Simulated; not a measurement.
Reactions of `[AlH2][O]CCCl`.

Computed with an electronic-structure code on PBE0-D4/def2-TZVP structures; ΔE is electronic, products minus reactants. CCSD(T)/CBS adds triple-zeta CCSD(T) − MP2 to the extrapolated MP2 energy (def2 sets, frozen cores). This one scheme is used for every species, atoms too. DFT in def2-TZVPP. No spin–orbit coupling; open shells (•) take unrestricted orbitals. Spin–orbit coupling would lower the free atoms: a little for Al, C, Cl, O. Elements past krypton have def2 core potentials. Bonds to Br, I are less sure, by a few kJ/mol each and by 10 to 20 or more in all where they break to atoms, as the def2 sets lack core-valence functions. Scalar relativity is left out up to krypton. One conformer a species, not always the lowest. Close contacts that the SMILES don't draw, and that count in the energies: S···Al 2.54 Å in `[AlH2][O]CS`.

```tsv
reaction	CCSD(T)/CBS(def2) (kcal/mol)
`[AlH2][O]CCCl` → Al• + 2 C• + Cl• + 6 H• + O•	924.3
`[AlH2][O]CCCl` + H₂S → `[AlH2][O]CS` + `CCl`	?
`[AlH2][O]CCCl` + H₂ → `CC[O][AlH2]` + HCl	-18.7
`[AlH2][O]CCCl` + `C[CH2][AlH2]` → `C[CH]([AlH2])CCl` + `C[O][AlH2]`	2.8
`[AlH2][O]CCCl` → `C[CH2][Al]([OH])[Cl]`	-74.4
`[AlH2][O]CCCl` + HI → `ClCCI` + `[OH][AlH2]`	?
`[AlH2][O]CCCl` + H₂ → `C[O][AlH2]` + `CCl`	?
`[AlH2][O]CCCl` + `O[SiH3]` → `[SiH3]OCCCl` + `[OH][AlH2]`	-0.9
`[AlH2][O]CCCl` + HBr → `ClCBr` + `C[O][AlH2]`	11.3
```

(1) Fill in the missing values. (Estimate.)

Largest T1 diagnostic: 0.018, for Al•.

## Answers

(1) Computed: `[AlH2][O]CCCl` + H₂S → `[AlH2][O]CS` + `CCl`: +0.1 kcal/mol; `[AlH2][O]CCCl` + HI → `ClCCI` + `[OH][AlH2]`: -12.6 kcal/mol; `[AlH2][O]CCCl` + H₂ → `C[O][AlH2]` + `CCl`: -9.2 kcal/mol.

Wall-clock times of runs on species here (2 to 13 atoms): PBE0-D4/def2-TZVPP single point (18 runs), 0.05 to 4.5 s each; PBE0-D4/def2-TZVP vibrational analysis (15 runs), 0.15 s to 3.9 min each. They ran on 2 to 4 threads of various AMD EPYC and Arm Neoverse processors (where recorded). Some hosts were shared, so the times are rough. The program was a development build.
